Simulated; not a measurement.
A set of 12 reactions (isomerisation), with CCSD(T)/CBS values in kJ/mol:

```json
{"reaction": "`CC1C=CCC1` → `CC1CC=CC1`", "ΔE": "-0.4"}
{"reaction": "`CC(C)C=N` → `C=C(C)CN`", "ΔE": "21.5"}
{"reaction": "`[AlH2][SiH]1CN1[SiH3]` → `[AlH2][SiH]1C[SiH2]N1`", "ΔE": "-156.9"}
{"reaction": "`CCC(C)CS` → `CCCSCC`", "ΔE": "6.1"}
{"reaction": "`OC1CCS1` → `C=C(O)SC`", "ΔE": "4.7"}
{"reaction": "`BC(B)(C)F` → `BC(B)CF`", "ΔE": "-25.4"}
{"reaction": "`BC(C)F` → `CB(C)F`", "ΔE": "-299.6"}
{"reaction": "`C[CH2][Al]([CH3])[F]` → `CC[CH](F)[AlH2]`", "ΔE": "340.7"}
{"reaction": "`N[CH2][GeH]([F])[SH]` → `C[S][GeH]([NH2])[F]`", "ΔE": "-60.9"}
{"reaction": "`CC1(F)[SiH2][SiH2]1` → `FC1C[SiH2][SiH2]1`", "ΔE": "-81.7"}
{"reaction": "`[SiH3]C#C[O][GeH3]` → `O[SiH2]C#[C][GeH3]`", "ΔE": "-163.1"}
{"reaction": "`OC(=S)[O][GeH3]` → `[OH][GeH]1[O]C[S]1`", "ΔE": "-110.5"}
```

Computed with an electronic-structure code on PBE0-D4/def2-TZVP structures; ΔE is electronic, products minus reactants. CBS: MP2 limit from def2 TZ/QZ plus the TZ coupled-cluster correction, frozen cores. DFT in def2-TZVPP. B3LYP here is the variant with VWN-RPA as its local correlation; programs differ in this. For Ge outer-core shells are correlated without core-valence functions, which leaves a few kJ/mol of doubt a bond. Scalar relativity is left out up to krypton. Each species was taken in one conformer, which may not be the lowest. Close contacts that the SMILES don't draw, and that count in the energies: H···Al 1.93 Å in `[AlH2][SiH]1CN1[SiH3]`.

Problem. Give the mean, mean absolute and largest difference (level minus CCSD(T)/CBS, kJ/mol) for: PBE-D4, r2SCAN-D4, PBE0-D4, B3LYP-D4, ωB97X-V, PBE, PBE0, B3LYP, HF/def2-TZVPP, SCS-MP2/def2-TZVPP, CCSD(T)/def2-TZVPP, HF/def2-QZVPP, SCS-MP2/def2-QZVPP, HF/CBS(def2). (Estimate.)

Solution. The calculation gave: 
```tsv
level	mean	mean absolute	largest
PBE-D4	7.2	11.7	32.8
r2SCAN-D4	4.7	8.1	22.1
PBE0-D4	4.2	6.8	25.1
B3LYP-D4	2.6	8.0	26.9
ωB97X-V	2.6	6.1	20.6
PBE	6.9	11.6	32.7
PBE0	3.9	6.7	25.0
B3LYP	2.2	8.5	29.0
HF/def2-TZVPP	-5.7	13.7	-38.2
SCS-MP2/def2-TZVPP	-0.4	2.2	-7.1
CCSD(T)/def2-TZVPP	1.2	2.5	5.9
HF/def2-QZVPP	-5.6	13.6	-38.3
SCS-MP2/def2-QZVPP	-1.1	2.4	-6.5
HF/CBS(def2)	-5.5	13.6	-38.3
```

The largest T1 diagnostic in the set is 0.015, for `OC(=S)[O][GeH3]` (customary mark 0.02).

CCSD(T)/CBS is a level of theory with its own doubt, and the functionals carry their triple-zeta basis error, so these figures describe this set and don't rank the functionals.

Wall-clock times of runs on species here (9 to 18 atoms): PBE-D4/def2-TZVPP single point (24 runs), 1.2 to 6 s each on 2 to 4 threads, plus one NVIDIA H100 GPU for 4 of the runs; r2SCAN-D4/def2-TZVPP single point (24 runs), 2.1 to 8.5 s each on 2 to 4 threads, plus one NVIDIA H100 GPU for 4 of the runs; MP2/def2-QZVPP single point (24 runs), 3.2 to 35 s each on 2 to 4 threads, plus one NVIDIA H100 GPU for 6 of the runs; CCSD(T)/def2-TZVPP single point (24 runs), 3.5 s to 4.9 min each on 2 to 4 threads, plus one NVIDIA H100 GPU for 6 of the runs. They ran on various AMD EPYC, Arm Neoverse and Intel Xeon processors (where recorded). Some hosts and some GPUs were shared with other jobs. The program was a development build.
